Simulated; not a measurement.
The same ligand exchange along the group B, Al, Ga, In.

Calculated with an electronic-structure code (gas phase, PBE0-D4/def2-TZVP geometries, no zero-point term in ΔE). CCSD(T)/CBS is the MP2 limit (def2-TZVPP, def2-QZVPP) plus CCSD(T) − MP2 in def2-TZVPP, frozen cores. This one scheme is used for every species. Functionals use def2-TZVPP. B3LYP here is the variant with VWN-RPA as its local correlation; programs differ in this. def2 core potentials past Kr. For Ga, In outer-core shells are correlated without core-valence functions, which leaves a few kJ/mol of doubt a bond. Scalar relativity is left out up to krypton. Each species was taken in one conformer, which may not be the lowest.

```json
{"reaction": "`OB(Cl)O[SiH3]` + `C[SiH](O)S` → `C[SiH](S)O[SiH3]` + `OB(O)Cl`", "CCSD(T)/CBS(def2) (eV)": "-0.15"}
{"reaction": "`[OH][Al]([Cl])[O][SiH3]` + `C[SiH](O)S` → `C[SiH](S)O[SiH3]` + `[OH][Al]([OH])[Cl]`", "CCSD(T)/CBS(def2) (eV)": "0.04"}
{"reaction": "`[OH][Ga]([Cl])[O][SiH3]` + `C[SiH](O)S` → `C[SiH](S)O[SiH3]` + `[OH][Ga]([OH])[Cl]`", "CCSD(T)/CBS(def2) (eV)": "-0.05"}
{"reaction": "`[OH][In]([Cl])[O][SiH3]` + `C[SiH](O)S` → `C[SiH](S)O[SiH3]` + `[OH][In]([OH])[Cl]`", "CCSD(T)/CBS(def2) (eV)": "?"}
```

Question: Fill in the missing values. (Estimate.)

Answer: The calculation gave: `[OH][In]([Cl])[O][SiH3]` + `C[SiH](O)S` → `C[SiH](S)O[SiH3]` + `[OH][In]([OH])[Cl]`: -0.04 eV.

Largest T1 diagnostic: 0.016, for `[OH][In]([OH])[Cl]`.

Wall-clock times of runs on species here (6 to 13 atoms): PBE0-D4/def2-TZVPP single point (10 runs), 1.9 to 10 s each; PBE0-D4/def2-TZVP vibrational analysis (7 runs), 78 s to 4.5 min each. They ran on 2 to 4 threads of various AMD EPYC, Arm Neoverse and Intel Xeon processors (where recorded). Some hosts were shared, and the program was a development build.
